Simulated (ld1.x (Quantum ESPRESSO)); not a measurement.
## Which change was made? (Am, ultrasoft)

| Property | Result |
| --- | --- |
| Element | americium |
| Generator | ld1.x (Quantum ESPRESSO) 7.5 |
| Type | ultrasoft |
| Functional | PBE |
| Relativity | fully relativistic |
| Frozen core | [Xe] 4f14 5d10 |
| Valence charge | 17 |
| Reference configuration | 5f7 6s2 6p6 6d0 7s1.75 7p0.25 |
| Partial waves | 6s (bound): rcut 1.80, rcutus 2.20 bohr; 7s (bound): rcut 1.80, rcutus 2.20 bohr; 6p (bound): rcut 2.30, rcutus 2.65 bohr; 7p (bound): rcut 2.30, rcutus 2.65 bohr; 6d (bound, empty): rcut 3.15, rcutus 3.75 bohr; 6d channel at 5 Ry: rcut 3.15, rcutus 3.75 bohr; 5f (bound): rcut 1.25, rcutus 1.40 bohr; 5f channel at 0.2 Ry: rcut 1.25, rcutus 1.40 bohr |
| Local potential | all-electron potential smoothed inside 1.30 bohr (lloc = -1) |
| Core correction | a·sin(br)/r model core inside 1.30 bohr |
| Augmentation charge | PSQ, inside the norm-conserving radii |

Open shells are filled in proportion to 2j + 1 (rel_dist='average').

Cutoffs, loose and tight: the cutoffs (Ry, on a coarse ladder) from which the occupation-weighted sum of valence levels, in a spherical-Bessel basis at the reference potential, stays within 10 and 1 mRy of its value at 400 Ry. They do not see the model core or the augmentation charge, which bear on the density cutoff. Test errors are all-electron minus pseudo excitation energies from the reference, over the configurations 5f7 6s2 6p6 6d0 7s2 7p0; 5f7 6s2 6p6 6d0 7s1 7p0; 5f7 6s2 6p6 6d0 7s0 7p0; 5f7 6s2 6p6 6d0 7s1.5 7p0; 5f7 6s2 6p6 6d0.5 7s1.5 7p0; 5f8 6s2 6p6 6d0 7s0 7p0; 5f7 6s2 6p6 6d0 7s1 7p1; variants that change the core or the reference have their own tests. The largest error is taken over the tests solved by every variant that gives reliable tests at all: 5f7 6s2 6p6 6d0 7s1 7p0; 5f7 6s2 6p6 6d0 7s1.5 7p0; 5f7 6s2 6p6 6d0 7s2 7p0; 5f7 6s2 6p6 6d0.5 7s1.5 7p0.

The base gives: outcome: generated, overlap not positive; bound ghosts: not determined (overlap not positive); largest test error (meV): -8.1.

After one change the result is: outcome: failed: chargeps: negative rho. Which change was it?
A. local potential all-electron potential smoothed inside 2.70 bohr (lloc = -2)
B. core [Xe] 4f14 5d10 6s2, valence charge 15; reference 5f7 6p6 6d0 7s2 7p0; waves now 7s (bound): rcut 3.10, rcutus 3.25 bohr; 7s channel at 0.5 Ry: rcut 3.10, rcutus 3.25 bohr; 6p (bound): rcut 2.30, rcutus 2.70 bohr; 7p (bound): rcut 2.30, rcutus 2.70 bohr; 6d (bound): rcut 2.65, rcutus 3.50 bohr; 6d channel at 5 Ry: rcut 2.65, rcutus 3.50 bohr; 5f (bound): rcut 0.85, rcutus 1.05 bohr; 5f channel at 0.2 Ry: rcut 0.85, rcutus 1.05 bohr; local potential all-electron potential smoothed inside 3.15 bohr (lloc = -2); core correction none
C. waves 6p (bound): rcut 1.66, rcutus 1.76 bohr; 7p (bound): rcut 1.66, rcutus 1.76 bohr

B. The others give: waves 6p (bound): rcut 1.66, rcutus 1.76 bohr; 7p (bound): rcut 1.66, rcutus 1.76 bohr → outcome: failed: run_pseudo: Errors in PS-KS equation | local potential all-electron potential smoothed inside 2.70 bohr (lloc = -2) → outcome: generated; bound ghosts: not determined; largest test error (meV): -6.3.

Run times: 4 timed runs behind this (2 unconverged or failed) lasted 0.39 to 4.8 s of wall time each, on one thread (processor not recorded).
